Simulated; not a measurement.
Harmonic frequencies (cm⁻¹) at PBE0-D4/def2-TZVP from the program: 20, 63, 76, 82, 114, 148, 352, 385, 442, 535, 636, 654, 726, 730, 732, 742, 813, 950, 954, 956, 958, 966, 987, 994, 1099, 1388, 1422, 1629, 2200, 2227, 2228, 2241, 2242, 2245, 3651, 3754.

Each molecule was computed in one conformer, which needn't be the lowest.

(1) Which molecule is it?
A. `NB(O[SiH3])O[SiH3]`
B. `CB(Cl)O[SiH3]`
C. `CN(C)BF`
D. `CBC(C)C`

## Answers

(1) A.

Wall-clock times of runs on species here: PBE0-D4/def2-TZVP vibrational analysis (4 runs), 86 s to 4.8 min each. They ran on 2 to 4 threads of AMD EPYC 9R45 or Intel Xeon 6975P-C (where recorded), plus one NVIDIA H100 GPU for one of the runs. Some shared hosts and GPUs; development build.
